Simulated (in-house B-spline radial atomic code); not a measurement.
Inner levels of rutherfordium as electrons are removed. A shift is the extra binding of the orbital against the neutral atom ([Rn] 5f14 6d2 7s2). Computed with a radial B-spline atomic code at the basis-set limit: non-relativistic Hartree-Fock, average of the configuration, point nuclei.

For ions that NIST doesn't list, the configuration is carried over from the isoelectronic series.

This level leaves out relativity, spin-orbit splitting included, which matters for heavy ions.

| ion | configuration | shift of 1s (eV) | radius of 1s (bohr) | Σ<r²> (bohr²) | change of density at nucleus (bohr⁻³) |
| --- | --- | --- | --- | --- | --- |
| Rf84+ | [Ar] 3d2 | 7418.79 | 0.014525 | 0.22378 | -2965.64 |
| Rf85+ | [Ar] 3d1 | 7688.19 | 0.014525 | 0.20758 | -2662.87 |
| Rf86+ | [Ne] 3s2 3p6 | 7959.89 | 0.014525 | 0.19168 | -2356.66 |
| Rf87+ | [Ne] 3s2 3p5 | 8227.2 | 0.014524 | 0.1708 | -2034.81 |
| Rf88+ | [Ne] 3s2 3p4 | 8496.26 | 0.014522 | 0.15019 | -1710.11 |
| Rf89+ | [Ne] 3s2 3p3 | 8767.05 | 0.014521 | 0.12984 | -1382.54 |
| Rf90+ | [Ne] 3s2 3p2 | 9039.58 | 0.01452 | 0.10974 | -1052.08 |
| Rf91+ | [Ne] 3s2 3p1 | 9313.85 | 0.014518 | 0.089893 | -718.76 |
| Rf92+ | [Ne] 3s2 | 9589.85 | 0.014517 | 0.07029 | -382.58 |
| Rf93+ | [Ne] 3s1 | 9843.89 | 0.014517 | 0.048546 | -11643.7 |
| Rf94+ | [He] 2s2 2p6 | 10099.3 | 0.014516 | 0.027028 | -23049.7 |
| Rf95+ | [He] 2s2 2p5 | 10726.2 | 0.01451 | 0.02382 | -22181.7 |
| Rf96+ | [He] 2s2 2p4 | 11357.1 | 0.014504 | 0.020666 | -21306.3 |
| Rf97+ | [He] 2s2 2p3 | 11992.2 | 0.014498 | 0.017563 | -20423.5 |
| Rf98+ | [He] 2s2 2p2 | 12631.3 | 0.014492 | 0.014512 | -19533.1 |
| Rf99+ | [He] 2s2 2p1 | 13274.4 | 0.014485 | 0.01151 | -18635.2 |
| Rf100+ | [He] 2s2 | 13921.6 | 0.014479 | 0.0085576 | -17729.8 |
| Rf101+ | [He] 2s1 | 14475.3 | 0.014478 | 0.0045365 | -60407.4 |
| Rf102+ | 1s2 | 15031.6 | 0.014475 | 0.00055901 | -103601 |
| Rf103+ | 1s1 | 16795.8 | 0.014423 | 0.00027737 | -457070 |

Time and hardware: 21 timed runs behind this took 0.01 to 0.14 s of wall time each (median 0.03 s), on one thread (processor not recorded).
